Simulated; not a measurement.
Task: Species: Cm3+. Configuration: [Rn] 5f7. Calculated with a radial shooting solver on a logarithmic mesh with Libxc functionals: Dirac Kohn-Sham, PBEsol, spin-unpolarised, spherical densities, point nucleus; open shells are shared between the two j in proportion to 2j + 1. Some entries of the table are withheld. Estimate them.

orbital,occ.,eigenvalue (eV),r(max) (bohr)
1s1/2,2,-128626.4,0.007487
2s1/2,2,-24439.05,0.04539
2p1/2,2,-23590.16,0.03201
2p3/2,4,-18847.97,0.04149
3s1/2,2,-6272.917,0.1285
3p1/2,2,-5888.686,0.1186
3p3/2,4,-4783.687,0.1374
3d3/2,4,(1),0.1053
3d5/2,6,(2),0.1102
4s1/2,2,-1657.738,0.2853
4p1/2,2,-1482.849,0.2809
4p3/2,4,-1188.468,0.3168
4d3/2,4,-914.2658,0.3038
4d5/2,6,-860.9965,0.3139
4f5/2,6,-499.8298,0.2642
4f7/2,8,-485.4457,0.2685
5s1/2,2,-396.2533,0.5859
5p1/2,2,(3),0.6003
5p3/2,4,(4),0.6732
5d3/2,4,-150.8370,0.7191
5d5/2,6,-139.8805,0.7424
6s1/2,2,-79.7702,1.233
6p1/2,2,(5),1.338
6p3/2,4,(6),1.535
5f5/2,3,(7),0.9102
5f7/2,4,(8),0.9282

Result: 
(1) 3d3/2 eigenvalue (eV): -4188.837
(2) 3d5/2 eigenvalue (eV): -3970.440
(3) 5p1/2 eigenvalue (eV): -326.2126
(4) 5p3/2 eigenvalue (eV): -252.7311
(5) 6p1/2 eigenvalue (eV): -58.9488
(6) 6p3/2 eigenvalue (eV): -46.7116
(7) 5f5/2 eigenvalue (eV): -31.2771
(8) 5f7/2 eigenvalue (eV): -29.8520

Time and hardware: the run behind this took 0.24 s on one thread (processor not recorded).
